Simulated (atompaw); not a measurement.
# carbon (C) PAW (atompaw): all-electron and pseudo phase curves

```json
{
 "Element": "C",
 "Generator": "atompaw 4.2.0.5",
 "Type": "PAW",
 "Functional": "PBE",
 "Relativity": "scalar-relativistic",
 "Frozen core": "[He]",
 "Valence charge": "4",
 "Reference configuration": "2s1.75 2p2.25",
 "Partial waves": "2s (bound): rc 2.60 bohr; 2s channel at 1.2 Ry: rc 1.30 bohr; 2p (bound): rc 2.60 bohr; 2p channel at 3.8 Ry: rc 2.60 bohr; 3d channel at -0.15 Ry: rc 1.95 bohr; 3d channel at 1.35 Ry: rc 1.95 bohr",
 "Local potential": "troulliermartins scheme with l = 3 at 1 Ry, radius 2.15 bohr",
 "Core correction": "smooth core density matched at 1.60 bohr",
 "Augmentation charge": "besselshape compensation charge, radius 2.05 bohr; PAW radius 2.60 bohr; waves and projectors: custom rrkj gramschmidtortho"
}
```

The phase is arctan(r·u′/u) with u = r·R(r), unwrapped; energies in Ry, scanned from -3 to 5 Ry. A pole is an energy at which the radial function vanishes at the test radius. The pseudo phase is shifted by a multiple of π to meet the all-electron one at the reference energy, and phase errors are pseudo minus all-electron; the curves can meet again beyond the range given. Levels narrower than the energy grid can be missing from the lists of poles.

| channel | radius (bohr) | reference energy (Ry) | poles, all-electron | poles, pseudo | unbroken range about the reference energy with phases within 0.05 rad | phase error 1 Ry above the reference energy (rad) |
| --- | --- | --- | --- | --- | --- | --- |
| s | 2.61 | -1.02 | -0.69, 4.76 | -0.69, 4.55 | the whole range | +0.000 |
| p | 2.61 | -0.40 | -0.01, 4.55 | -0.00, 4.57 | below 1.4 | +0.012 |
| d | 2.61 | -0.15 | 3.07 | 3.07 | the whole range | +0.000 |

Phases in the p channel:

| E (Ry) | all-electron | pseudo |
| --- | --- | --- |
| -3.00 | 1.338 | 1.340 |
| -2.76 | 1.327 | 1.329 |
| -2.52 | 1.313 | 1.315 |
| -2.28 | 1.297 | 1.299 |
| -2.04 | 1.276 | 1.279 |
| -1.80 | 1.250 | 1.254 |
| -1.56 | 1.215 | 1.218 |
| -1.32 | 1.162 | 1.167 |
| -1.08 | 1.073 | 1.079 |
| -0.84 | 0.881 | 0.888 |
| -0.60 | 0.236 | 0.243 |
| -0.36 | -1.054 | -1.054 |
| -0.12 | -1.483 | -1.479 |
| 0.12 | -1.642 | -1.636 |
| 0.36 | -1.738 | -1.729 |
| 0.60 | -1.817 | -1.805 |
| 0.84 | -1.898 | -1.881 |
| 1.08 | -1.999 | -1.974 |
| 1.32 | -2.145 | -2.106 |
| 1.56 | -2.388 | -2.323 |
| 1.80 | -2.828 | -2.720 |
| 2.04 | -3.455 | -3.345 |
| 2.28 | -3.946 | -3.890 |
| 2.52 | -4.217 | -4.193 |
| 2.76 | -4.371 | -4.361 |
| 3.00 | -4.468 | -4.463 |
| 3.24 | -4.534 | -4.532 |
| 3.48 | -4.583 | -4.582 |
| 3.72 | -4.621 | -4.621 |
| 3.96 | -4.652 | -4.652 |
| 4.20 | -4.679 | -4.678 |
| 4.44 | -4.702 | -4.701 |
| 4.68 | -4.724 | -4.722 |
| 4.92 | -4.745 | -4.741 |

The atompaw run behind this took 1.2 s (wall time) on one thread (processor not recorded).
